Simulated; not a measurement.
```yaml
crystal:
  periodic: [false, false, false]
  atoms:
    - {symbol: C, position_ang: [-1.661984, 1.148524, -0.698267]}
    - {symbol: Ga, position_ang: [0.139532, 0.735659, -0.029227]}
    - {symbol: C, position_ang: [0.862520, 0.771524, 1.798350]}
    - {symbol: F, position_ang: [1.413781, 0.929909, -1.288312]}
    - {symbol: As, position_ang: [0.416516, -1.917151, -0.708202]}
    - {symbol: H, position_ang: [-2.429294, 0.592770, -0.154837]}
    - {symbol: H, position_ang: [-1.871662, 2.213885, -0.572202]}
    - {symbol: H, position_ang: [-1.741283, 0.913618, -1.760839]}
    - {symbol: H, position_ang: [1.876878, 0.369978, 1.819072]}
    - {symbol: H, position_ang: [0.240251, 0.196581, 2.487703]}
    - {symbol: H, position_ang: [0.900195, 1.800780, 2.164464]}
    - {symbol: H, position_ang: [1.837393, -2.413273, -0.609675]}
    - {symbol: H, position_ang: [0.246437, -2.176731, -2.184200]}
    - {symbol: H, position_ang: [-0.242277, -3.195274, -0.235128]}
basis:
  gaussian: {orbitals: cc-pVTZ, final_grid: {core_spheres: 5, valence_spheres: 4, degree: 11}}
hamiltonian: {xc: {name: PBE-QIDH}}
output: {forces: true}
```

```sh
$ dft run in.yaml --threads 8 --pin off --events-out ev --progress --plain --max-ram 20889MiB
```

Output, abridged:

```
Functional definition: PBE-QIDH
1763 factors; integrals over basis functions are off by at most 1.3e-3 eV
mean field evaluation 1: about -118106.6516 eV, gradient 5.5e1 eV
mean field evaluation 2: about -118106.7433 eV, gradient 5.5e1 eV
mean field evaluation 4: about -118112.8732 eV, gradient 5.7e0 eV
mean field evaluation 8: about -118112.9379 eV, gradient 2.9e-1 eV
mean field evaluation 16: about -118112.9381 eV, gradient 7.5e-5 eV
mean field -118112.93812997 eV, -4340.5704164514 hartree, gradient 8.1e-6 eV, S^2 0.000000; 0 other end points of the search recorded, 0 dependent functions left out
21 core orbitals not correlated: weight in the atoms' cores, before any rotation towards them, 1.000 or more for the frozen orbitals, at most 0.000 for the correlated occupied ones
reference -118112.93813828 eV, -4340.5704167570 hartree; 26, 26 occupied and 255, 255 virtual orbitals, 1763 factors
second order -31.29134583 eV of doubles, -0.00000000 eV of singles
Total energy: -118123.36858689 eV, -4340.9537286734 hartree
Atom 0 at    -1.661984     1.148524    -0.698267 Å, force    -0.074845     0.026137     0.029554 eV/Å
Atom 1 at     0.139532     0.735659    -0.029227 Å, force     0.178385    -0.024701    -0.181199 eV/Å
Atom 2 at     0.862520     0.771524     1.798350 Å, force    -0.026135     0.018730     0.076974 eV/Å
Atom 3 at     1.413781     0.929909    -1.288312 Å, force    -0.244342    -0.041221     0.240930 eV/Å
Atom 4 at     0.416516    -1.917151    -0.708202 Å, force     0.170089    -0.355623    -0.228178 eV/Å
Atom 5 at    -2.429294     0.592770    -0.154837 Å, force     0.149983     0.105185    -0.090715 eV/Å
Atom 6 at    -1.871662     2.213885    -0.572202 Å, force     0.039531    -0.166406    -0.021434 eV/Å
Atom 7 at    -1.741283     0.913618    -1.760839 Å, force     0.027175     0.018000     0.173328 eV/Å
Atom 8 at     1.876878     0.369978     1.819072 Å, force    -0.169033     0.048518    -0.020413 eV/Å
Atom 9 at     0.240251     0.196581     2.487703 Å, force     0.106526     0.111394    -0.135395 eV/Å
Atom 10 at     0.900195     1.800780     2.164464 Å, force    -0.004339    -0.160278    -0.063399 eV/Å
Atom 11 at     1.837393    -2.413273    -0.609675 Å, force    -0.258382     0.107975     0.009456 eV/Å
Atom 12 at     0.246437    -2.176731    -2.184200 Å, force     0.007118     0.069505     0.272107 eV/Å
Atom 13 at    -0.242277    -3.195274    -0.235128 Å, force     0.098269     0.242786    -0.061617 eV/Å
Dipole moment:    -0.298819    -0.644253     0.205104 e Å
```

It took 27 s on 8 threads of an Intel Xeon on a shared host, with 1.2 GiB of host memory at the peak.
